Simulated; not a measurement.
Results of a calculation; reference values are marked as such.
Question: Species: Lr36+. Configuration: [Kr] 4d10 4f14 5s2 5p5. Level of theory: Dirac Kohn-Sham, PBE, spin-unpolarised, spherical densities, point nucleus; open shells are shared between the two j in proportion to 2j + 1 (a radial shooting solver on a logarithmic mesh with Libxc functionals). Some entries of the table are withheld. Estimate them.

| orbital | occ. | eigenvalue (hartree) | <r> (bohr) | <1/r> (bohr^-1) |
|---|---|---|---|---|
| 1s1/2 | 2 | -5697.682 | 0.01138 | 154.8 |
| 2s1/2 | 2 | -1148.173 | (1) | 40.22 |
| 2p1/2 | 2 | -1111.505 | 0.03730 | 39.97 |
| 2p3/2 | 4 | -859.8312 | 0.04917 | 26.01 |
| 3s1/2 | 2 | -331.2853 | 0.1229 | 14.36 |
| 3p1/2 | 2 | (2) | 0.1147 | 14.21 |
| 3p3/2 | 4 | (3) | 0.1358 | 10.50 |
| 3d3/2 | 4 | -230.7099 | 0.1162 | 10.40 |
| 3d5/2 | 6 | -219.4951 | 0.1222 | 9.755 |
| 4s1/2 | 2 | -119.5409 | 0.2630 | 6.192 |
| 4p1/2 | 2 | -111.9466 | 0.2596 | 6.065 |
| 4p3/2 | 4 | -95.12875 | 0.2980 | 4.799 |
| 4d3/2 | 4 | -83.61279 | 0.2897 | 4.639 |
| 4d5/2 | 6 | -80.64717 | 0.3002 | 4.413 |
| 4f5/2 | 6 | -65.57021 | 0.2789 | 4.201 |
| 4f7/2 | 8 | -64.70974 | 0.2837 | 4.117 |
| 5s1/2 | 2 | -56.58070 | 0.5019 | (4) |
| 5p1/2 | 1.66667 | -53.21528 | 0.5091 | 2.939 |
| 5p3/2 | 3.33333 | -47.70790 | 0.5661 | 2.488 |

Answer: 
(1) 2s1/2 <r> (bohr): 0.04688
(2) 3p1/2 eigenvalue (hartree): -314.8784
(3) 3p3/2 eigenvalue (hartree): -254.9790
(4) 5s1/2 <1/r> (bohr^-1): 3.031

Timing: the run behind this needed 0.15 s (wall time) on one thread (processor not recorded).
